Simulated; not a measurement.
`BN([SiH3])[SiH2]C` + HCl → `BN([SiH3])[SiH2]Cl` + CH₄ at 298.15 K and 1 bar (ligand exchange at the Si–C bond).

Calculated with an electronic-structure code (gas phase, PBE0-D4/def2-TZVP geometries, no zero-point term in ΔE). CBS: MP2 limit from def2 TZ/QZ plus the TZ coupled-cluster correction, frozen cores. This one scheme is used for every species. One conformer a species, not always the lowest.

```json
{"species": "`BN([SiH3])[SiH2]C`", "CCSD(T)/CBS energy (Eh)": "-701.80462", "H − E (kJ/mol)": "308.1", "S (J/(mol·K))": "381.4"}
{"species": "HCl", "CCSD(T)/CBS energy (Eh)": "-460.38127", "H − E (kJ/mol)": "26.6", "S (J/(mol·K))": "186.8"}
{"species": "`BN([SiH3])[SiH2]Cl`", "CCSD(T)/CBS energy (Eh)": "-1121.76437", "H − E (kJ/mol)": "215.1", "S (J/(mol·K))": "378.4"}
{"species": "CH₄", "CCSD(T)/CBS energy (Eh)": "-40.46206", "H − E (kJ/mol)": "127.4", "S (J/(mol·K))": "186.2"}
```

H − E and S are ideal-gas, rigid-rotor, harmonic terms from PBE0-D4/def2-TZVP, for one conformer and one mirror image of each species. 1 Eh = 2625.50 kJ/mol, R = 8.31446 J/(mol·K).

Task: By hand: ΔE, ΔH, ΔS and ΔG.

Result: ΔE = (-1121.76437) + (-40.46206) − (-701.80462) − (-460.38127) = -0.04054 Eh = -106.4 kJ/mol. Δ(H − E) = 215.1 + 127.4 − 308.1 − 26.6 = 7.8, so ΔH = -98.6 kJ/mol. ΔS = 378.4 + 186.2 − 381.4 − 186.8 = -3.6 J/(mol·K). ΔG = -98.6 − 298.15 × (-3.6)/1000 = -97.5 kJ/mol.

Task: By hand: the equilibrium constant, and the temperature at which ΔG would vanish if ΔH and ΔS stayed fixed.

Result: log₁₀ K = −ΔG/(RT ln 10) = 17.1. ΔG = 0 at ΔH/ΔS = 27389 K, far beyond where these terms or the molecules hold.

The number of gas molecules stays the same, so ΔS is small and ΔH decides. A doubt of 5 kJ/mol in ΔE shifts log₁₀ K by 0.9 here. Other conformers and mirror images would add mixing entropy, several J/(mol·K) or more a flexible species. Modes under 60 cm⁻¹, often nearly free rotors, make the harmonic entropy too high. These are equilibria of isolated gas molecules and say nothing of rates. Largest T1 diagnostic: 0.012 (customary marks: 0.02 for closed shells, 0.045 for open ones).

Wall-clock times of runs on species here (2 to 15 atoms): PBE0-D4/def2-TZVP relaxation (4 runs), 0.65 to 76 s each on 2 to 4 threads, plus one NVIDIA H100 GPU for one of the runs; PBE0-D4/def2-TZVP vibrational analysis (4 runs), 1.5 s to 2.8 min each on 2 to 4 threads, plus one NVIDIA H100 GPU for one of the runs. They ran on AMD EPYC 7R13 or Arm Neoverse V2 (where recorded). Some hosts and some GPUs were shared, so the times are rough. The program was a development build.
